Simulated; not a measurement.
The gradient vanishes at this geometry of I2Sb (charge +1), reached from a start meant as [SbI2]+ (point group C2v).

```xyz
3

Sb     1.2454     0.6590     0.3949
I     -0.9225     0.8878    -1.2833
I     -0.3229    -1.5468     0.8884
```
Charge +1, spin multiplicity 3.

Question: Is this stationary point a minimum or a saddle point for r2SCAN/def2-TZVP with def2 ECPs, unrestricted as run? Give the evidence from the Hessian.

Answer: Minimum. Vibrational wavenumbers (cm⁻¹): 86, 163, 210. At this level the state lies 26.2 kcal/mol above the end found at multiplicity 1. At this point <S²> = 2.01. Spin–orbit coupling is left out, which matters for heavy atoms.
